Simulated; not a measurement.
Species: the uranium ion U2.5+. Configuration: [Rn] 5f(up 1.5, down 1.5) 7s(up 0.5, down 0) (fractional occupations, a model configuration). All-electron calculation, scalar-relativistic Kohn-Sham, PBE, spin-polarised, spherical densities, point nucleus. Program: a radial shooting solver on a logarithmic mesh with Libxc functionals.

Normalised radial functions P(r) = r R(r), r in bohr:

```
   r/bohr * 5f up, o 5f down (the largest magnitude, 0.875, reaches the edge; | marks zero, & curves that meet)
 0.001639                             &
 0.002628                             &
 0.004179                             &
   0.0067                             &
  0.01074                             &
  0.01722                             &
  0.02739                             &
  0.04391                             |&
  0.07039                             | &
    0.112                             |     &
   0.1795                             |           &
   0.2877                             |           &
   0.4613                           & |
   0.7337       o*                    |
    1.176  &                          |
    1.886           &                 |
    2.999                      &      |
    4.808                            &|
    7.709                             &
```

5f up: eigenvalue -21.733 eV, 1 radial node at r = 0.438 bohr, <r> = 1.43 bohr, 90 % of the charge inside 2.30 bohr. 5f down: eigenvalue -21.663 eV, 1 radial node at r = 0.438 bohr, <r> = 1.42 bohr, 90 % of the charge inside 2.28 bohr.

The run behind this needed 0.5 s of wall time on one thread (processor not recorded).
